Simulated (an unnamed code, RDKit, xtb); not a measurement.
System: trichloro(fluoro)silane, sum formula SiCl$_{3}$F, charge 0, multiplicity 1. SMILES: Cl[Si](Cl)(Cl)F

Atoms: F1, Si2, Cl3, Cl4, Cl5. Bonds: F1-Si2, Si2-Cl3, Si2-Cl4, Si2-Cl5.

Optimised bond lengths (Å) and angles (degrees) at several levels: MMFF94 with RDKit; GFN1-xTB with xtb; GFN2-xTB with xtb; HF/def2-TZVP with the unnamed code; wB97X-V/def2-TZVP with the unnamed code.

```
coordinate   MMFF94  GFN1-xTB  GFN2-xTB  HF/def2-TZVP  wB97X-V/def2-TZVP
-----------  ------  --------  --------  ------------  -----------------
F1-Si2        1.597     1.597     1.610         1.551              1.579
Si2-Cl3       2.038     2.015     1.993         2.015              2.014
F1-Si2-Cl3    111.5     106.8     105.8         108.3              108.3
Cl3-Si2-Cl4   107.3     112.0     112.9         110.6              110.6
```
